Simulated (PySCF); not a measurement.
How the electrostatic solvation energy scales with the dielectric constant

System: CHAlFNO$_{2}$ (SMILES O=C=[N][Al]([OH])[F]), singlet, at a GFN2-xTB geometry (such geometries of metal compounds can be far from the true shape). Level: M062X/6-31G (PySCF). Sums are taken with unrounded values, so a last digit can differ.

IEF-PCM at a fixed geometry gives E(solvent) - E(gas) = -11.16 kcal/mol in water (ε = 78.3553). Other solvents: methanol (ε = 32.613), chloroform (ε = 4.7113), toluene (ε = 2.3741).

Task: Estimate the other solvents by scaling with f(ε) = (ε - 1)/(2ε + 1) (Onsager, for a dipole).

Result: f = 0.4905 for water; each estimate is -11.16 × f(ε)/0.4905.
| solvent | f(ε) | estimate (kcal/mol) | IEF-PCM run (kcal/mol) |
|---|---|---|---|
| methanol | 0.4774 | -10.86 | -10.84 |
| chloroform | 0.3561 | -8.10 | -7.98 |
| toluene | 0.2390 | -5.44 | -5.30 |
The scaling leaves out higher multipoles, the cavity's shape and the solute's polarisation. Cavity and dispersion terms are in neither column.
